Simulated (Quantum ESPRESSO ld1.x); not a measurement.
Species: Fm+. Configuration: [Rn] 5f12 7s1. All-electron calculation, scalar-relativistic Kohn-Sham, LDA (Slater exchange, VWN5 correlation), spin-unpolarised, spherical densities, point nucleus. Program: ld1.x of Quantum ESPRESSO 7.5.

Unscreened Slater integrals over Kohn-Sham orbitals (eV). Empty in this configuration: 6d.

\begin{tabular}{lr}
integral & value \\ \hline
F0(7s,7s) & 7.1169 \\
F0(7s,5f) & 9.0159 \\
G3(7s,5f) & 0.50249 \\
F0(7s,6p) & 8.7213 \\
G1(7s,6p) & 0.95417 \\
F0(7s,6s) & 8.9409 \\
G0(7s,6s) & 0.33009 \\
F0(7s,6d) & 7.5472 \\
G2(7s,6d) & 3.2874 \\
F0(5f,5f) & 22.379 \\
F2(5f,5f) & 10.914 \\
F4(5f,5f) & 7.0790 \\
F6(5f,5f) & 5.1832 \\
F0(5f,6p) & 17.371 \\
F2(5f,6p) & 7.4531 \\
G2(5f,6p) & 4.8486 \\
G4(5f,6p) & 3.5502 \\
F0(5f,6s) & 20.550 \\
G3(5f,6s) & 6.3125 \\
F0(5f,6d) & 10.677 \\
F2(5f,6d) & 2.8699 \\
F4(5f,6d) & 1.4205 \\
G1(5f,6d) & 1.5814 \\
G3(5f,6d) & 1.1363 \\
G5(5f,6d) & 0.84119 \\
F0(6p,6p) & 15.272 \\
F2(6p,6p) & 8.2961 \\
F0(6p,6s) & 16.939 \\
G1(6p,6s) & 10.154 \\
F0(6p,6d) & 10.233 \\
F2(6p,6d) & 4.2705 \\
G1(6p,6d) & 4.3505 \\
G3(6p,6d) & 2.6788 \\
F0(6s,6s) & 19.576 \\
F0(6s,6d) & 10.616 \\
G2(6s,6d) & 1.7946 \\
F0(6d,6d) & 8.2616 \\
F2(6d,6d) & 4.1717 \\
F4(6d,6d) & 2.6955 \\
\end{tabular}

Derived for the open shells (J is the average intra-shell exchange parameter used in DFT+U). 5f: F4/F2 = 0.649, F6/F2 = 0.475, J = (286 F2 + 195 F4 + 250 F6)/6435 = 0.9010 eV.

Time and hardware: the calculation behind this took 1.6 s on one thread (processor not recorded).
